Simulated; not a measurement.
Neutral roentgenium inside a hard spherical wall (all orbitals vanish at R), configuration held at [Rn] 5f14 6d10 7s1 and not refilled when levels cross. All-electron calculation, scalar-relativistic Kohn-Sham, LDA (Slater exchange, Perdew-Wang correlation), spin-polarised, spherical densities, finite nucleus; open shells are filled with parallel spins first (spin-orbit coupling, left out, can overturn this in heavy ions); Fermi nuclear charge, rms radius 6.05 fm (estimated from 0.836 A^(1/3) + 0.57 fm). Program: a radial shooting solver on a logarithmic mesh with Libxc functionals. Eigenvalues in eV for spin up, with the zero of energy where the potential of the charges vanishes at infinity; a dash marks a level that is unbound or too diffuse for the functional's potential to be trusted. A positive occupied level is held by the wall or, in an anion where self-interaction has pushed it up, behind a barrier. The pressure on the wall is -dE/dV.

| R (bohr) | E (hartree) | kinetic (hartree) | e(5f) | e(6p) | e(7s) | e(6d) | e(7p, empty) | e(7d, empty) | pressure (GPa) |
|---|---|---|---|---|---|---|---|---|---|
| free | -45759.5575 | 60047.681 | -63.305 | -56.493 | -8.843 | -6.763 | -1.026 | - | 0 |
| 20 | -45759.5575 | 60047.681 | -63.305 | -56.493 | -8.843 | -6.763 | -1.025 | 0.986 | < 0.0001 |
| 15 | -45759.5575 | 60047.681 | -63.305 | -56.493 | -8.843 | -6.763 | -1.020 | 1.563 | < 0.0001 |
| 12 | -45759.5575 | 60047.681 | -63.305 | -56.493 | -8.843 | -6.762 | -0.994 | 2.253 | < 0.0001 |
| 10 | -45759.5574 | 60047.681 | -63.301 | -56.489 | -8.840 | -6.759 | -0.916 | 3.127 | 0.00138 |
| 7 | -45759.5539 | 60047.716 | -63.123 | -56.317 | -8.699 | -6.606 | -0.148 | 6.759 | 0.255 |
| 6 | -45759.5413 | 60047.819 | -62.704 | -55.917 | -8.351 | -6.252 | 0.911 | 10.002 | 1.60 |
| 4 | -45759.1751 | 60049.923 | -57.285 | -50.941 | -3.054 | -1.660 | 11.390 | 31.823 | 93.3 |
| 3.5 | -45758.6572 | 60052.454 | -52.649 | -46.852 | 2.353 | 2.454 | 20.702 | 47.637 | 302 |
| 2 | -45739.7908 | 60131.436 | 5.426 | 5.949 | 116.94 | 70.199 | 183.85 | 260.43 | 29500 |
| 1.5 | -45677.4995 | 60368.663 | 93.507 | 113.53 | 370.28 | 212.51 | 495.35 | 615.93 | 272000 |

Timing: 11 timed runs behind this needed 0.42 to 0.52 s of wall time each (median 0.48 s), on one thread (processor not recorded).
